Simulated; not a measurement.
The gradient vanishes at this geometry of CH2AlN (point group C2v).

```xyz
5

C      1.2199    -0.0229    -0.0131
N      2.3870    -0.0449    -0.0265
Al    -0.7241     0.0136     0.0080
H     -1.4652    -1.3662     0.2349
H     -1.4177     1.4202    -0.2033
```
Charge 0, spin multiplicity 1.

Task: Is this stationary point a minimum or a saddle point for PBE-D3(BJ)/def2-TZVP, restricted as run? Give the evidence from the Hessian.

Result: Minimum. Modes (cm⁻¹): 198, 207, 530, 531, 590, 743, 1920, 1941, 2200. The finite-difference Hessian keeps the D3 coordination weights fixed. Another start of this set ends 9.05 kJ/mol lower at this level (bonds 1 Al–N, 2 C–H, 1 C–N; C2v).
